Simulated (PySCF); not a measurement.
Highest occupied level (eV) of eight silicon and germanium compounds: PBE beside M06-2X, computed with PySCF for isolated molecules in the bases named; differences from unrounded values. The eight are the first of their class met in an unordered collection, after screening for sound electronic states; none was chosen by its value. Each molecule has one DFT geometry for both levels.

```csv
molecule,basis,M06-2X,PBE,difference
"Ge(F)2(Br)(Me) (CH3BrF2Ge), SMILES [CH3][Ge]([F])([F])[Br]",def2-TZVP,-10.26,-7.65,2.61
"C₂H₄BClO₂Si, SMILES OB(O)C#C[SiH2]Cl",def2-TZVP,-9.88,-7.37,2.51
"GeHClBr2, SMILES [GeH]([Br])([Br])[Cl]",def2-TZVP,-9.98,-7.45,2.53
"CH₇Cl₂NSi₂, SMILES CN[Si@H](Cl)[SiH2]Cl",def2-TZVP,-8.75,-6.08,2.67
"Si(H)2(Me)(NCO) (C2H5NOSi), SMILES C[SiH2]N=C=O",def2-TZVP,-9.77,-7.11,2.66
"Ge(H)(vinyl)(NH2)2 (C2H8GeN2), SMILES [CH]([GeH]([NH2])[NH2])=C",def2-TZVP,-8.47,-5.61,2.85
"CH8BNO2Si, SMILES N([SiH2]C)B(O)O",def2-TZVP,-9.10,-6.32,2.79
"C3H8O2Si, SMILES C[Si](O)(C=C)O",def2-TZVP,-9.24,-6.73,2.51
```

PBE lies below M06-2X in 0 and above it in 8 of the eight; the mean signed difference is 2.64 and the largest 2.85 eV.
